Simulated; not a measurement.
A set of 12 reactions (redistribution), with CCSD(T)/CBS values in kJ/mol:

```json
{"reaction": "`C[O][In]([OH])[SH]` + `[F][In]([F])[O][SiH3]` → `C[O][In]([OH])[O][SiH3]` + `[F][In]([F])[SH]`", "ΔE": "-10.4"}
{"reaction": "`[NH]=[Ta]([OH])([OH])[Cl]` + `[NH2][Ga]([F])[O][SiH3]` → `[NH]=[Ta]([NH2])([OH])[Cl]` + `[OH][Ga]([F])[O][SiH3]`", "ΔE": "34.7"}
{"reaction": "`[OH][SnH]([Cl])[Cl]` + `NBF` → `[F][SnH]([Cl])[Cl]` + `NBO`", "ΔE": "-4.5"}
{"reaction": "`BC[SiH](C)Cl` + `N[SiH2][InH2]` → `B[SiH2][InH2]` + `C[SiH](Cl)CN`", "ΔE": "140.0"}
{"reaction": "`F[CH]([SiH3])[ZnH]` + `CCBS` → `[SiH3]CBS` + `C[CH](F)[ZnH]`", "ΔE": "-34.9"}
{"reaction": "`[SH][Al]([SH])[Cl]` + `O[SiH](F)[SiH2]S` → `[SH][Al]([SH])[SH]` + `O[SiH](F)[SiH2]Cl`", "ΔE": "18.6"}
{"reaction": "`C[N](C)[GaH][Br]` + `[AlH2][Br]` → `C[N](C)[Ga]([Br])[Br]` + `[AlH3]`", "ΔE": "48.6"}
{"reaction": "`[SiH3]N[SiH2][SeH]` + `C[SiH]1[NH][AlH]1` → `[SeH][SiH]1[NH][AlH]1` + `C[SiH2]N[SiH3]`", "ΔE": "-9.2"}
{"reaction": "`O=[CH][Al]([OH])[SiH3]` + `CS[SiH3]` → `[CH3][Al]([OH])[SiH3]` + `O=CS[SiH3]`", "ΔE": "-85.0"}
{"reaction": "`F[Si](F)(F)[SiH2]Cl` + `O=C=[N][AlH2]` → `F[Si](F)(F)[AlH2]` + `O=C=N[SiH2]Cl`", "ΔE": "46.2"}
{"reaction": "`C[N](C)[In]([CH3])[Br]` + `[OH][Ge][SH]` → `[CH3][In]([SH])[Br]` + `C[N](C)[Ge][OH]`", "ΔE": "-49.5"}
{"reaction": "`B[SiH](F)S` + `[CH3][Sc]([Cl])[O][SiH3]` → `B[SiH](C)S` + `[F][Sc]([Cl])[O][SiH3]`", "ΔE": "-96.3"}
```

Gas-phase electronic energies from the program, PBE0-D4/def2-TZVP geometries. CCSD(T)/CBS is the MP2 limit (def2-TZVPP, def2-QZVPP) plus CCSD(T) − MP2 in def2-TZVPP, frozen cores. This one scheme is used for every species. DFT in def2-TZVPP. B3LYP here is the variant with VWN-RPA as its local correlation; programs differ in this. def2 core potentials past Kr. For Br, Ga, Ge, In, Sc, Se, Sn, Ta outer-core shells are correlated without core-valence functions, which leaves a few kJ/mol of doubt a bond. Scalar relativity is left out up to krypton. One conformer a species, not always the lowest. Close contacts that the SMILES don't draw, and that count in the energies: S···B 2.08 Å in `B[SiH](F)S`.

Q: Give the mean, mean absolute and largest difference (level minus CCSD(T)/CBS, kJ/mol) for: PBE-D4, PBE0-D4, B3LYP-D4, ωB97M-V, B2PLYP, r2SCAN, PBE0, MP2/def2-TZVPP, CCSD(T)/def2-TZVPP, MP2/def2-QZVPP, SCS-MP2/def2-QZVPP, HF/CBS(def2), MP2/CBS(def2), CCSD/CBS(def2). (Estimate.)

A: The calculation gave: 
```tsv
level	mean	mean absolute	largest
PBE-D4	-3.0	5.5	-27.7
PBE0-D4	-2.0	3.4	-12.3
B3LYP-D4	-1.2	2.7	-7.7
ωB97M-V	0.1	1.9	5.2
B2PLYP	-0.9	2.5	-8.6
r2SCAN	-1.6	4.8	-19.1
PBE0	-1.6	3.4	-11.5
MP2/def2-TZVPP	-1.5	3.3	-7.8
CCSD(T)/def2-TZVPP	-1.4	2.2	-5.6
MP2/def2-QZVPP	-0.7	2.6	-7.0
SCS-MP2/def2-QZVPP	-0.2	3.0	12.4
HF/CBS(def2)	1.2	13.1	58.9
MP2/CBS(def2)	-0.1	2.2	-6.6
CCSD/CBS(def2)	0.8	2.2	9.9
```

The largest T1 diagnostic in the set is 0.018, for `[NH]=[Ta]([OH])([OH])[Cl]` (customary mark 0.02).

CCSD(T)/CBS is a level of theory with its own doubt, and the functionals carry their triple-zeta basis error, so these figures describe this set and don't rank the functionals.

Wall-clock times of runs on species here (4 to 15 atoms): PBE-D4/def2-TZVPP single point (48 runs), 0.4 to 12 s each on 2 to 4 threads, plus one NVIDIA H100 GPU for 4 of the runs; B3LYP-D4/def2-TZVPP single point (48 runs), 0.5 to 18 s each on 2 to 4 threads, plus one NVIDIA H100 GPU for 4 of the runs; CCSD(T)/def2-QZVPP single point (7 runs), 4.9 s to 2.8 min each on 2 threads, plus one NVIDIA H100 GPU for 5 of the runs; wB97M-V/def2-TZVPP single point (48 runs), 1.4 to 38 s each on 2 to 4 threads, plus one NVIDIA H100 GPU for 4 of the runs; PBE0-D4/def2-TZVP relaxation (48 runs), 1.1 s to 2.7 min each on 2 to 4 threads, plus one NVIDIA H100 GPU for 7 of the runs; PBE0-D4/def2-TZVP vibrational analysis (38 runs), 6 s to 5.8 min each on 2 to 4 threads, plus one NVIDIA H100 GPU for 3 of the runs. They ran on various AMD EPYC, Arm Neoverse and Intel Xeon processors (where recorded). Some hosts and some GPUs were shared, so the times are rough. The program was a development build.
